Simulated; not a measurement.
Results of a calculation; reference values are marked as such.
Task: Coherent X-ray form factor from a spherical all-electron density. Code: a radial shooting solver on a logarithmic mesh with Libxc functionals. Model: scalar-relativistic Kohn-Sham, PBE, spin-polarised, spherical densities, finite nucleus; Fermi nuclear charge, rms radius of each element as measured or else 0.836 A^(1/3) + 0.57 fm.

| sin(theta)/lambda (1/angstrom) | f0 (electrons) |
|---|---|
| 0.05 | 99.403 |
| 0.1 | 97.664 |
| 0.15 | 94.931 |
| 0.2 | 91.417 |
| 0.25 | 87.374 |
| 0.3 | 83.046 |
| 0.4 | 74.356 |
| 0.5 | 66.484 |
| 0.6 | 59.826 |
| 0.8 | 49.764 |
| 1 | 42.652 |
| 1.25 | 36.164 |
| 1.5 | 31.163 |
| 2 | 23.308 |

The species is in the configuration that NIST lists as its ground one. Which atom or ion scatters so?

Result: The hassium ion Hs8+, [Rn] 5f14. Extrapolating in s^2 from the first two rows gives f0(0) = 100.0, near the electron count 100; among species with that count, the fall with angle is slower the higher Z, and the table is that of Z = 108; from so few rows the species is fixed only to a neighbour or two.

The run behind this took 0.41 s of wall time on one thread (processor not recorded).
